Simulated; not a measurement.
Pa15+, configuration [Xe] 4f14 5d8 (the NIST ground configuration).

Method: scalar-relativistic Kohn-Sham, exchange-only LDA, spin-polarised, spherical densities, point nucleus; open shells are filled with parallel spins first (spin-orbit coupling, left out, can overturn this in heavy ions); computed with a radial shooting solver on a logarithmic mesh with Libxc functionals.

Energy parts (eV):
| part | energy |
|---|---|
| total | -737907.74 |
| kinetic | 865252.62 |
| electron-nucleus | -1846357.96 |
| Hartree | 254914.52 |
| exchange | -11716.92 |

Orbitals (lengths in bohr, moments of r in powers of bohr; r(max) is where P^2 peaks; r(90%) holds 90 % of the orbital's charge):
orbital	occ.	eigenvalue (eV)	<1/r>	<r^4>	r(90%)	r(max)
1s up	1	-113234.4	120.6	2.072e-07	0.0257	0.008280
1s down	1	-113234.4	120.6	2.072e-07	0.0257	0.008280
2s up	1	-21298.47	28.39	0.00002855	0.0909	0.04911
2s down	1	-21298.03	28.39	0.00002855	0.0909	0.04911
2p up	3	-17799.98	23.81	0.00002575	0.0885	0.04185
2p down	3	-17799.59	23.81	0.00002575	0.0885	0.04185
3s up	1	-5551.182	10.47	0.001009	0.221	0.1389
3s down	1	-5550.933	10.47	0.001009	0.221	0.1389
3p up	3	-4577.818	9.179	0.001195	0.231	0.1415
3p down	3	-4577.556	9.179	0.001194	0.231	0.1415
3d up	5	-3720.910	8.531	0.0009204	0.217	0.1155
3d down	5	-3720.552	8.530	0.0009203	0.217	0.1155
4s up	1	-1595.017	4.569	0.02048	0.466	0.3094
4s down	1	-1594.560	4.569	0.02047	0.466	0.3094
4p up	3	-1276.577	4.027	0.02830	0.506	0.3303
4p down	3	-1276.114	4.028	0.02827	0.506	0.3303
4d up	5	-952.1984	3.641	0.03556	0.538	0.3334
4d down	5	-951.6609	3.642	0.03548	0.538	0.3334
4f up	7	-606.5808	3.300	0.04111	0.559	0.2897
4f down	7	-606.0022	3.302	0.04089	0.558	0.2897
5s up	1	-544.4763	2.084	0.3506	0.945	0.6415
5s down	1	-542.3999	2.088	0.3494	0.944	0.6408
5p up	3	-443.3961	1.821	0.5444	1.06	0.7094
5p down	3	-441.0715	1.824	0.5436	1.06	0.7086
5d up	5	-333.9113	1.561	0.9344	1.21	0.7924
5d down	3	-331.4945	1.561	0.9375	1.21	0.7917

The highest occupied level is 5d down at -331.49 eV. Summed over all electrons, <r^2> = 16.41 bohr^2, which gives a Langevin (diamagnetic) susceptibility term of -13 x 10^-6 cm^3/mol.

The calculation behind this took 0.31 s (wall time) on one thread (processor not recorded).
